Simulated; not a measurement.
Cost and result for the atomization energy of `C[O][Ga]([NH2])[F]` (10 atoms, 9 bonds).

```json
{"atom": "C1", "x (Å)": "0.0748", "y (Å)": "1.0606", "z (Å)": "1.6689"}
{"atom": "O2", "x (Å)": "-0.1090", "y (Å)": "0.9216", "z (Å)": "0.2772"}
{"atom": "Ga3", "x (Å)": "0.0044", "y (Å)": "-0.6312", "z (Å)": "-0.5522"}
{"atom": "N4", "x (Å)": "-0.3298", "y (Å)": "-0.8679", "z (Å)": "-2.3019"}
{"atom": "F5", "x (Å)": "0.3759", "y (Å)": "-2.0239", "z (Å)": "0.4489"}
{"atom": "H6", "x (Å)": "0.8956", "y (Å)": "1.7592", "z (Å)": "1.8612"}
{"atom": "H7", "x (Å)": "0.3067", "y (Å)": "0.1142", "z (Å)": "2.1690"}
{"atom": "H8", "x (Å)": "-0.8351", "y (Å)": "1.4710", "z (Å)": "2.1189"}
{"atom": "H9", "x (Å)": "-0.3346", "y (Å)": "-0.0840", "z (Å)": "-2.9324"}
{"atom": "H10", "x (Å)": "-0.0487", "y (Å)": "-1.7196", "z (Å)": "-2.7575"}
```

Charge 0, multiplicity 1. Correlated methods include outer-core shells of Ga, which these sets cover unevenly. Scalar relativity is left out up to krypton. The structure was optimised at the PBE0-D4/def2-TZVP level. It is one conformer, not always the lowest. Program: an electronic-structure code. Hardware: A = 2 threads of an AMD EPYC 7R13 on a shared host; B = 2 threads of an AMD EPYC 7R13 on a shared host and a share of an NVIDIA H100 80 GB. Times are those of one run each, without the atoms' runs, and a repeat can differ threefold. Electronic energies, without spin–orbit coupling; frozen cores. CCSD(T)/CBS adds CCSD(T) − MP2 in def2-TZVPP to the MP2 limit, and its time is that of the two runs behind it. T1 = 0.013. With those shells the extrapolation isn't a true limit. B3LYP takes the VWN-RPA correlation (the form of Gaussian; ORCA's B3LYP/G).

CCSD(T)/CBS is a level of theory with its own doubt, some kJ/mol a heavy atom from the limit and from the frozen cores, so smaller differences don't rank the functionals.

```csv
level,functions,wall time
PBE-D4/def2-TZVPP (with forces) [A],242,3.5 s
PBE0-D4/def2-TZVPP [A],242,4 s
r2SCAN-D4/def2-TZVPP (with forces) [A],242,5.5 s
B3LYP-D4/def2-TZVPP (with forces) [A],242,6 s
B2PLYP/def2-TZVPP [A],242,7.5 s
MP2/def2-QZVPP [B],467,7.5 s
CCSD(T)/def2-TZVPP [B],242,9 s
ωB97X-V/def2-TZVPP [A],242,9.5 s
ωB97M-V/def2-TZVPP (with forces) [A],242,14 s
CCSD(T)/CBS(def2),–,17 s
```

Question: What atomization energy does each give, and how far from CCSD(T)/CBS? (An estimate is asked.)

Answer: The calculation gave: 
| level | atomization (kJ/mol) | difference from CCSD(T)/CBS | per bond |
| --- | --- | --- | --- |
| PBE-D4/def2-TZVPP (with forces) [A] | 3641.4 | 51.4 | 5.7 |
| PBE0-D4/def2-TZVPP [A] | 3547.9 | -42.1 | -4.7 |
| r2SCAN-D4/def2-TZVPP (with forces) [A] | 3571.4 | -18.6 | -2.1 |
| B3LYP-D4/def2-TZVPP (with forces) [A] | 3554.2 | -35.8 | -4.0 |
| B2PLYP/def2-TZVPP [A] | 3538.7 | -51.3 | -5.7 |
| MP2/def2-QZVPP [B] | 3642.4 | 52.4 | 5.8 |
| CCSD(T)/def2-TZVPP [B] | 3494.0 | -96.0 | -10.7 |
| ωB97X-V/def2-TZVPP [A] | 3586.1 | -3.9 | -0.4 |
| ωB97M-V/def2-TZVPP (with forces) [A] | 3570.1 | -19.9 | -2.2 |
| CCSD(T)/CBS(def2) | 3590.0 | 0.0 | 0.0 |

The D4 term adds +27.4 kJ/mol with B3LYP and +14.3 kJ/mol with PBE0; it sums over pairs of atoms, weighted by their polarisabilities, and B3LYP, whose exchange is more repulsive, gets the larger term. From PBE to PBE0 (25 % exact exchange), in def2-TZVPP and without D4, the atomization energy moves by −90.9 kJ/mol: exact exchange takes away binding that semilocal exchange gives to molecules. In def2-TZVPP, CCSD(T) changes the Hartree–Fock value by +1025.8 kJ/mol (the triples alone add +59.8 kJ/mol) and MP2 changes it by +1116.2 kJ/mol; breaking electron pairs costs correlation energy, which Hartree–Fock lacks.
